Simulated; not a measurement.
All-electron atom: Md XII in [Rn] 5f4. All-electron calculation, scalar-relativistic Kohn-Sham, SCAN, spin-polarised, spherical densities, finite nucleus; open shells are filled with parallel spins first (spin-orbit coupling, left out, can overturn this in heavy ions); meta-GGA in the generalised Kohn-Sham scheme; Fermi nuclear charge, rms radius 5.89 fm (estimated from 0.836 A^(1/3) + 0.57 fm). Program: a radial shooting solver on a logarithmic mesh with Libxc functionals.

Normalised radial functions P(r) = r R(r), r in bohr:

| r | 5d up | 5d down | 5f up |
|---|---|---|---|
| 0.001787 | 0.0002 | 0.0002 | 0.0000 |
| 0.002384 | 0.0005 | 0.0005 | 0.0000 |
| 0.003154 | 0.0010 | 0.0010 | 0.0000 |
| 0.004207 | 0.0020 | 0.0020 | 0.0000 |
| 0.005566 | 0.0041 | 0.0041 | 0.0000 |
| 0.007423 | 0.0086 | 0.0086 | 0.0001 |
| 0.009901 | 0.0176 | 0.0176 | 0.0003 |
| 0.0131 | 0.0347 | 0.0347 | 0.0008 |
| 0.01747 | 0.0677 | 0.0677 | 0.0022 |
| 0.02312 | 0.1242 | 0.1241 | 0.0057 |
| 0.03083 | 0.2180 | 0.2179 | 0.0146 |
| 0.04113 | 0.3509 | 0.3509 | 0.0356 |
| 0.05441 | 0.4956 | 0.4954 | 0.0792 |
| 0.07258 | 0.5870 | 0.5868 | 0.1656 |
| 0.09603 | 0.5009 | 0.5006 | 0.3046 |
| 0.1281 | 0.1324 | 0.1320 | 0.4926 |
| 0.1708 | -0.4358 | -0.4360 | 0.6551 |
| 0.226 | -0.8104 | -0.8101 | 0.6505 |
| 0.3015 | -0.5643 | -0.5630 | 0.3436 |
| 0.3989 | 0.2994 | 0.3019 | -0.2399 |
| 0.532 | 1.1897 | 1.1904 | -0.8826 |
| 0.7039 | 1.3946 | 1.3893 | -1.2080 |
| 0.9388 | 0.9329 | 0.9346 | -1.0819 |
| 1.252 | 0.3724 | 0.3786 | -0.6643 |
| 1.657 | 0.0892 | 0.0934 | -0.2791 |
| 2.21 | 0.0100 | 0.0110 | -0.0677 |
| 2.924 | 0.0005 | 0.0005 | -0.0087 |
| 3.9 | 0.0000 | 0.0000 | -0.0004 |

5d up: eigenvalue -352.71 eV, 2 radial nodes at r = 0.138, 0.366 bohr, <r> = 0.702 bohr, 90 % of the charge inside 1.01 bohr. 5d down: eigenvalue -348.95 eV, 2 radial nodes at r = 0.138, 0.366 bohr, <r> = 0.703 bohr, 90 % of the charge inside 1.01 bohr. 5f up: eigenvalue -202.63 eV, 1 radial node at r = 0.359 bohr, <r> = 0.846 bohr, 90 % of the charge inside 1.26 bohr.

Empty levels of this run are not shown, since the potential may be unsettled where no density lies.

The run behind this took 0.36 s of wall time on one thread (processor not recorded).
